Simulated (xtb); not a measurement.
Relaxation of AlI3 (intended: SMILES [I][Al]([I])[I]; all coordinates scaled by 0.88). Method: GFN2-xTB (xtb 6.7.1).

```bash
xtb start.xyz --gfn 2 --chrg 0 --uhf 0 --ohess vtight --cycles 600 --iterations 500
```

```xyz
4

Al     0.000955    -0.004041    -0.008772
I      1.305627    -1.563987     0.866174
I     -2.174517    -0.353718    -0.193788
I      0.867966     1.921812    -0.663545
```

Output:

```
   -------------------------------------------------
          |                Calculation Setup                |
           -------------------------------------------------

          program call               : xtb start.xyz --gfn 2 --chrg 0 --uhf 0 --ohess vtight --cycles 600 --iterations 500
          coordinate file            : start.xyz


           -------------------------------------------------
          |                 G F N 2 - x T B                 |
           -------------------------------------------------

        Reference                      10.1021/acs.jctc.8b01176
      * Hamiltonian:
        H0-scaling (s, p, d)           1.850000    2.230000    2.230000
        zeta-weighting                 0.500000
      * Dispersion:
        s8                             2.700000
        a1                             0.520000
        a2                             5.000000
        s9                             5.000000
      * Repulsion:
        kExp                           1.500000    1.000000
        rExp                           1.000000
      * Coulomb:
        alpha                          2.000000
        third order                    shell-resolved
        anisotropic                    true
        a3                             3.000000
        a5                             4.000000
        cn-shift                       1.200000
        cn-exp                         4.000000
        max-rad                        5.000000


          ...................................................
          :                      SETUP                      :
          :.................................................:
          :  # basis functions                  40          :
          :  # atomic orbitals                  36          :
          :  # shells                           12          :
          :  # electrons                        24          :
          :  max. iterations                   500          :
          :  Hamiltonian                  GFN2-xTB          :
          :  restarted?                      false          :
          :  GBSA solvation                  false          :
          :  PC potential                    false          :
          :  electronic temp.          300.0000000     K    :
          :  accuracy                    1.0000000          :
          :  -> integral cutoff          0.2500000E+02      :
          :  -> integral neglect         0.1000000E-07      :
          :  -> SCF convergence          0.1000000E-05 Eh   :
          :  -> wf. convergence          0.1000000E-03 e    :
          :  Broyden damping             0.4000000          :
          :  net charge                          0          :
          :  unpaired electrons                  0          :
          ...................................................

 iter      E             dE          RMSdq      gap      omega  full diag
   1    -12.7322331 -0.127322E+02  0.195E+01    5.88       0.0  T
   2    -12.7773643 -0.451311E-01  0.131E+01    5.63       1.0  T
   3    -12.7816822 -0.431795E-02  0.513E+00    5.61       1.0  T
   4    -12.7850210 -0.333876E-02  0.285E+00    5.93       1.0  T
   5    -12.7864323 -0.141135E-02  0.228E+00    5.44       1.0  T
   6    -12.7775187  0.891367E-02  0.327E+00    6.08       1.0  T
   7    -12.7928918 -0.153732E-01  0.479E-01    5.76       1.0  T
   8    -12.7929509 -0.590240E-04  0.369E-01    5.75       1.0  T
   9    -12.7929865 -0.356327E-04  0.357E-01    5.75       1.0  T
  10    -12.7932229 -0.236433E-03  0.233E-02    5.71       2.1  T
  11    -12.7932226  0.328601E-06  0.206E-02    5.70       2.4  T
  12    -12.7932230 -0.417584E-06  0.115E-02    5.71       4.4  T
  13    -12.7932232 -0.180833E-06  0.383E-03    5.71      13.0  T
  14    -12.7932232 -0.173565E-07  0.198E-03    5.71      25.2  T
  15    -12.7932232 -0.587818E-08  0.214E-04    5.71     233.9  T
  16    -12.7932232  0.682476E-11  0.183E-04    5.71     273.8  T

   *** convergence criteria satisfied after 16 iterations ***

         #    Occupation            Energy/Eh            Energy/eV
      -------------------------------------------------------------
         1        2.0000           -0.7790017             -21.1977
       ...           ...                  ...                  ...
         6        2.0000           -0.4772305             -12.9861
         7        2.0000           -0.4650430             -12.6545
         8        2.0000           -0.4649292             -12.6514
         9        2.0000           -0.4602579             -12.5243
        10        2.0000           -0.4544394             -12.3659
        11        2.0000           -0.4543635             -12.3639
        12        2.0000           -0.4415390             -12.0149 (HOMO)
        13                         -0.2318239              -6.3082 (LUMO)
        14                         -0.1799797              -4.8975
        15                         -0.1089832              -2.9656
[...]
        20                         -0.0481997              -1.3116
        21                         -0.0480996              -1.3089
        22                         -0.0090693              -0.2468
        23                         -0.0090405              -0.2460
       ...                                ...                  ...
        36                          1.6353394              44.4999
      -------------------------------------------------------------
                  HL-Gap            0.1471342 Eh            4.0037 eV
             Fermi-level           -0.3673846 Eh           -9.9970 eV
Refinement of some symmetry elements was terminated before convergence was reached.
Some symmetry elements may remain unidentified.
Molecule has the following symmetry elements: (C3) 3*(C2) (S3) 4*(sigma)
It seems to be the D3h point group

     #   Z          covCN         q      C6AA      α(0)
     1  13 Al       2.485     0.369    96.051    20.178
     2  53 I        0.841    -0.123   380.821    33.688
     3  53 I        0.840    -0.123   380.796    33.687
     4  53 I        0.840    -0.123   380.787    33.687

 Mol. C6AA /au·bohr⁶  :       4644.131535
 Mol. C8AA /au·bohr⁸  :     429157.735721
 Mol. α(0) /au        :        121.240343


Wiberg/Mayer (AO) data.
largest (>0.10) Wiberg bond orders for each atom

 ---------------------------------------------------------------------------
     #   Z sym  total        # sym  WBO       # sym  WBO       # sym  WBO
 ---------------------------------------------------------------------------
     1  13 Al   3.851 --     4 I    1.284     3 I    1.284     2 I    1.283
     2  53 I    1.422 --     1 Al   1.283
     3  53 I    1.423 --     1 Al   1.284
     4  53 I    1.423 --     1 Al   1.284
 ---------------------------------------------------------------------------

Topologies differ in total number of bonds
Writing topology from bond orders to xtbtopo.mol

molecular dipole:
                 x           y           z       tot (Debye)
 q only:        0.001      -0.003      -0.014
   full:        0.004      -0.011      -0.037       0.099
molecular quadrupole (traceless):
                xx          xy          yy          xz          yz          zz
 q only:       -1.949      -0.345      -1.168      -0.827       2.178       3.118
  q+dip:       -5.955      -1.064      -3.569      -2.521       6.652       9.524
   full:       -7.658      -1.373      -4.590      -3.240       8.553      12.248

           -------------------------------------------------
          |                Geometry Summary                 |
           -------------------------------------------------

      molecular mass/u    :      407.6949542
   center of mass at/Å    :       -0.0004509       0.0012555       0.0035410
  moments of inertia/u·Å² :        0.1200139E+04   0.1202331E+04   0.2402449E+04
rotational constants/cm⁻¹ :        0.1404640E-01   0.1402079E-01   0.7016855E-02

 * 3 selected distances

     #   Z          #   Z                                           value/Å
     1  13 Al       2  53 I                                       2.5122616 (max)
     1  13 Al       3  53 I                                       2.5120971
     1  13 Al       4  53 I                                       2.5120359 (min)

 * 1 distinct bonds (by element types)

   Z      Z             #   av. dist./Å        max./Å        min./Å
  13 Al  53 I           3     2.5121315     2.5122616     2.5120359

           -------------------------------------------------
          |               Frequency Printout                |
           -------------------------------------------------
 projected vibrational frequencies (cm⁻¹)
eigval :       -0.00    -0.00     0.00     0.00     0.00     0.00
eigval :       57.71    57.79   151.93   186.45   512.05   512.70
 reduced masses (amu)
   1:120.67   2:124.97   3:124.97   4:122.43   5:122.78   6:125.76   7:121.38   8:121.40
   9: 34.09  10:126.41  11: 39.12  12: 39.10
 IR intensities (km·mol⁻¹)
   1:  0.00   2:  0.00   3:  0.00   4:  0.00   5:  0.00   6:  0.00   7:  6.26   8:  6.30
   9: 38.64  10:  0.19  11:115.69  12:115.48
 Raman intensities (Ä⁴*amu⁻¹)
   1:  0.00   2:  0.00   3:  0.00   4:  0.00   5:  0.00   6:  0.00   7:  0.00   8:  0.00
   9:  0.00  10:  0.00  11:  0.00  12:  0.00
 output can be read by thermo (or use thermo option).
 writing <g98.out> molden fake output.
 recommended (thermochemical) frequency scaling factor: 1.0
           -------------------------------------------------
          |             Thermodynamic Functions             |
           -------------------------------------------------

d3h symmetry found (for desy threshold:  0.10E+00) used in thermo

          ...................................................
          :                      SETUP                      :
          :.................................................:
          :  # frequencies                           6      :
          :  # imaginary freq.                       0      :
          :  linear?                             false      :
          :  only rotor calc.                    false      :
          :  symmetry                              d3h      :
          :  rotational number                       6      :
          :  scaling factor                  1.0000000      :
          :  rotor cutoff                   50.0000000 cm⁻¹ :
          :  imag. cutoff                  -20.0000000 cm⁻¹ :
          :.................................................:

    mode    ω/cm⁻¹     T·S(HO)/kcal·mol⁻¹    T·S(FR)/kcal·mol⁻¹   T·S(vib)
   ------------------------------------------------------------------------
       1     57.71    -1.35178 ( 63.97%)    -1.01400 ( 36.03%)    -1.23006
       2     57.79    -1.35095 ( 64.10%)    -1.01358 ( 35.90%)    -1.22982
       3    151.93    -0.78946 ( 98.84%)    -0.72728 (  1.16%)    -0.78874
       4    186.45    -0.67466 ( 99.49%)    -0.66664 (  0.51%)    -0.67462
   ------------------------------------------------------------------------

   temp. (K)  partition function   enthalpy   heat capacity  entropy
                                   cal/mol     cal/K/mol   cal/K/mol   J/K/mol
 298.15  VIB   65.4                 2064.505      9.433     14.415
         ROT  0.750E+06              888.752      2.981     29.863
         INT  0.490E+08             2953.257     12.413     44.278
         TR   0.796E+28             1481.254      4.968     43.887
         TOT                        4434.5109    17.3816    88.1653   368.8835

       T/K    H(0)-H(T)+PV         H(T)/Eh          T*S/Eh         G(T)/Eh
   ------------------------------------------------------------------------
    298.15    0.706684E-02    0.104354E-01    0.418902E-01   -0.314547E-01
   ------------------------------------------------------------------------

         :::::::::::::::::::::::::::::::::::::::::::::::::::::
         ::                  THERMODYNAMIC                  ::
         :::::::::::::::::::::::::::::::::::::::::::::::::::::
         :: total free energy         -12.724723227763 Eh   ::
         ::.................................................::
         :: total energy              -12.693268496584 Eh   ::
         :: zero point energy           0.003368588523 Eh   ::
         :: G(RRHO) w/o ZPVE           -0.034823319702 Eh   ::
         :: G(RRHO) contrib.           -0.031454731179 Eh   ::
         :::::::::::::::::::::::::::::::::::::::::::::::::::::

optimized geometry written to: xtbopt.xyz


           -------------------------------------------------
          | TOTAL ENERGY              -12.693268496584 Eh   |
          | TOTAL ENTHALPY            -12.682833065058 Eh   |
          | TOTAL FREE ENERGY         -12.724723227763 Eh   |
          | GRADIENT NORM               0.000992693982 Eh/α |
          | HOMO-LUMO GAP               4.003726454230 eV   |
           -------------------------------------------------
```

xtb reports convergence, but the final gradient norm is 0.00099 Eh/bohr, too large for a stationary point.
